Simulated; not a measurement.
The numbers below are computed, except where a source is named.
All-electron atom: neutral tennessine in [Rn] 5f14 6d10 7s2 7p5 (a chosen configuration; the ground configuration is not known). Level of theory: Dirac Kohn-Sham, LDA (Slater exchange, Perdew-Wang correlation), spin-unpolarised, spherical densities, point nucleus; open shells fill j = l - 1/2 first (a radial shooting solver on a logarithmic mesh with Libxc functionals).

X-ray form factor f0, the Fourier transform of the density (f0(0) = 117):

sin(theta)/lambda (1/angstrom)  f0 (electrons)
0.05                                   115.292
0.1                                    110.993
0.15                                   105.567
0.2                                     99.946
0.25                                    94.507
0.3                                     89.382
0.4                                     80.213
0.5                                     72.420
0.6                                     65.785
0.8                                     55.174
1                                       47.220
1.25                                    39.957
1.5                                     34.656
2                                       26.868

Run time: the run behind this took 0.28 s of wall time on one thread (processor not recorded).
